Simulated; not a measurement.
Reactions of CH$_{7}$InO$_{3}$Si, SMILES `C[O][In]([OH])[O][SiH3]`.

Program: an electronic-structure code. Geometries: PBE0-D4/def2-TZVP. ΔE: electronic, gas phase. CBS: MP2 limit from def2 TZ/QZ plus the TZ coupled-cluster correction, frozen cores. This one scheme is used for every species. Elements past krypton have def2 core potentials. For In, Mg outer-core shells are correlated without core-valence functions, which leaves a few kJ/mol of doubt a bond. Each species was taken in one conformer, which may not be the lowest.

Q: Order these by ΔE at CCSD(T)/CBS, lowest first. (Estimate.)
A. `C[O][In]([OH])[O][SiH3]` + `OB(O)O` → `OB(O)O[SiH3]` + `C[O][In]([OH])[OH]`
B. `C[O][In]([OH])[O][SiH3]` + `[CH2]1[NH][AlH]1` → `C[CH]1[NH][AlH]1` + `[OH][In]([OH])[O][SiH3]`
C. `C[O][In]([OH])[O][SiH3]` + `[OH][MgH]` → `[MgH][O][SiH3]` + `C[O][In]([OH])[OH]`
D. `C[O][In]([OH])[O][SiH3]` + `[AlH2][SiH3]` → `[AlH2][SiH2][SiH3]` + `C[O][In]([OH])[OH]`
E. `C[O][In]([OH])[O][SiH3]` + `[OH][Al]([OH])[O][SiH3]` → `[OH][Al]([O][SiH3])[O][SiH3]` + `C[O][In]([OH])[OH]`
F. `C[O][In]([OH])[O][SiH3]` + `CC(=N)[SiH3]` → `C/C([SiH3])=N\[SiH3]` + `C[O][In]([OH])[OH]`

A: B (-16.6 kcal/mol), C (-4.6 kcal/mol), E (-1.1 kcal/mol), A (+3.3 kcal/mol), F (+18.7 kcal/mol), D (+21.6 kcal/mol).

Largest T1 diagnostic: 0.017, for `C[O][In]([OH])[OH]`.

Wall-clock times of runs on species here: PBE0-D4/def2-TZVP vibrational analysis (10 runs), 4.2 s to 3.3 min each. They ran on 2 to 8 threads of various Arm Neoverse and Intel Xeon processors (where recorded). Some shared hosts; development build.
